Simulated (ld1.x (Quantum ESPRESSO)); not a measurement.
# uranium (U): excitation energies, all-electron against TM semilocal

```
Element                 : uranium (U)
Generator               : ld1.x (Quantum ESPRESSO) 7.5
Type                    : norm-conserving Troullier–Martins (semilocal form)
Functional              : LDA (PZ)
Relativity              : scalar-relativistic
Frozen core             : [Xe] 4f14 5d10
Valence charge          : 14
Reference configuration : 5f2.5 6s2 6p6 6d1.5 7s2 7p0
Partial waves           : 6s (bound): rc 1.65 bohr; 6p (bound): rc 2.75 bohr; 6d (bound): rc 4.05 bohr; 5f (bound): rc 1.85 bohr
Local potential         : the f channel
Core correction         : none
```

Occupied shells without a wave of their own: 7s. They enter only through the test configuration that unscreens the potential.

Energies are relative to the spin-unpolarised reference configuration 5f2.5 6s2 6p6 6d1.5 7s2 7p0; without spin polarisation the order of configurations can differ from experiment. Not all tests gave a result: 4 of 9 tests not solved or not reliable. Left out of the table: 5f4 6s2 6p6 6d0 7s1 7p0 (solver errors, printed error -11.6 eV); 5f3 6s2 6p6 6d1.5 7s1.5 7p0 (solver errors, printed error -916 eV); 5f2.5 6s2 6p6 6d1.5 7s2 7p0 (spin-polarised) (solver errors, printed error -18.9 eV); 5f3 6s2 6p6 6d1 7s2 7p0 (spin-polarised) (solver errors, printed error -1200 eV).

| valence configuration | charge | ΔE all-electron (eV) | error AE − PS (meV) |
| --- | --- | --- | --- |
| 5f3 6s2 6p6 6d1 7s2 7p0 | 0 | -0.797 | -17 |
| 5f3 6s2 6p6 6d1 7s1 7p0 | +1 | 6.134 | -136 |
| 5f3 6s2 6p6 6d1 7s0 7p0 | +2 | 18.480 | -323 |
| 5f3 6s1 6p6 6d1 7s2 7p0 | +1 | 52.296 | -39 |
| 5f4 6s2 6p6 6d1 7s0 7p0 | +1 | 7.465 | -145 |

Levels in the configuration 5f4 6s2 6p6 6d1 7s0 7p0:

| level | all-electron (eV) | pseudo (eV) |
| --- | --- | --- |
| 5f | -5.843 | -6.030 |
| 6s | -50.466 | -50.627 |
| 6p | -26.424 | -26.472 |
| 6d | -6.465 | -6.558 |

These tests converged, but a pseudo level misses the all-electron one widely, so the file describes the atom poorly there or has found another state: 5f4 6s2 6p6 6d1 7s0 7p0: empty 7s by 5.8 eV.

The run behind this took 5.5 s of wall time on one thread (processor not recorded).
